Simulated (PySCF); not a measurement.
Gas-phase equilibrium of 1 mol SF₆, 0.17 mol O₂ at 1800 K and 0.0100 bar, among 22 species (S₂O, SO₂, SF₆, O₂, F₂, O, S₂, SF, SOF₂, S₆, F, FO, O₃, SO, S₈, SF₂, S, SF₃, F₂O, SF₄, SF₅, SO₃). Only gases are allowed; each row takes one source of thermochemistry for all species, and Cantera finds the minimum.

Energies from PySCF (xtb for GFN2), thermal terms from the rigid-rotor harmonic-oscillator model, ideal gas at 1 bar. S°(298 K) at PBE0/def2-TZVP differs from the NASA 1993 table for SF₃ (+10 J/mol/K), SF₄ (-5 J/mol/K); whether the harmonic model or the table's entry is off was not settled. † marks an energy on the PBE0/def2-TZVP geometry and frequencies; other levels use their own. CCSD(T) freezes the core. 6-31G* has spherical d functions here. Open shells (unrestricted) among the columns below: S₂ (multiplicity 3), SF (multiplicity 2, electronic degeneracy 4), F (multiplicity 2, electronic degeneracy 6), SO (multiplicity 3), S (multiplicity 3, electronic degeneracy 9), SF₃ (multiplicity 2); the rest are closed-shell singlets. GFN2 has no spin-polarisation term. Spin-orbit splitting is ignored; it lowers the true energy and changes the entropy of SF, F, S. B3LYP is the form with VWN-RPA correlation. CCSD(T) isn't extrapolated to the basis-set limit. The harmonic model lacks anharmonicity and excited electronic states, which grow with temperature; levels with a mode under 35 cm⁻¹ are left out. Warning, point group unlike the PBE0 one: SF₃ (GFN2-xTB).

Molecules larger than those listed are left out. Table species left out: FO2, FS2F (FSSF), SO2F2, S2F2 (SSF2).

With B3LYP/6-31G* thermochemistry: F 0.80, SF₄ 0.0025, SF₂ 0.12, SOF₂ 0.064, SO 0.0021, SF₃ 0.0024, SF 0.0099, S₂ 4.1e-5, S 0.00012.

Question: How far does the composition move with the other sources (BLYP/def2-TZVP†, CCSD(T)/def2-SVP†, GFN2-xTB, PBE/def2-TZVP†, ωB97M-V/def2-TZVP†)?

Answer: 
```json
[
 {"thermochemistry": "B3LYP/6-31G*", "x F": "0.80", "x SF₄": "0.0025", "x SF₂": "0.12", "x SOF₂": "0.064", "x SO": "0.0021", "x SF₃": "0.0024", "x SF": "0.0099", "x S₂": "4.1e-5", "x S": "0.00012"},
 {"thermochemistry": "BLYP/def2-TZVP†", "x F": "0.78", "x SF₄": "0.029", "x SF₂": "0.082", "x SOF₂": "0.074", "x SO": "3.7e-5", "x SF₃": "0.032", "x SF": "0.0012", "x S₂": "5.4e-8", "x S": "9.8e-7"},
 {"thermochemistry": "CCSD(T)/def2-SVP†", "x F": "0.87", "x SF₄": "2.7e-7", "x SF₂": "0.017", "x SOF₂": "0.0017", "x SO": "0.044", "x SF₃": "3.6e-6", "x SF": "0.027", "x S₂": "0.022", "x S": "0.019"},
 {"thermochemistry": "GFN2-xTB", "x F": "0.72", "x SF₄": "0.17", "x SF₂": "2.2e-8", "x SOF₂": "0.093", "x SO": "2.3e-10", "x SF₃": "1.4e-7", "x SF": "1.2e-10", "x S₂": "<1e-12", "x S": "<1e-12"},
 {"thermochemistry": "PBE/def2-TZVP†", "x F": "0.74", "x SF₄": "0.14", "x SF₂": "0.011", "x SOF₂": "0.088", "x SO": "1.6e-6", "x SF₃": "0.022", "x SF": "3.6e-5", "x S₂": "5.5e-11", "x S": "1.0e-8"},
 {"thermochemistry": "ωB97M-V/def2-TZVP†", "x F": "0.79", "x SF₄": "0.035", "x SF₂": "0.10", "x SOF₂": "0.073", "x SO": "1.3e-5", "x SF₃": "0.0039", "x SF": "0.0010", "x S₂": "1.6e-7", "x S": "2.2e-6"}
]
```
The most sensitive of these is S₂: it spans a factor of 10^10.3 over these rows; at this temperature one factor of ten is RT ln 10 = 34 kJ/mol.
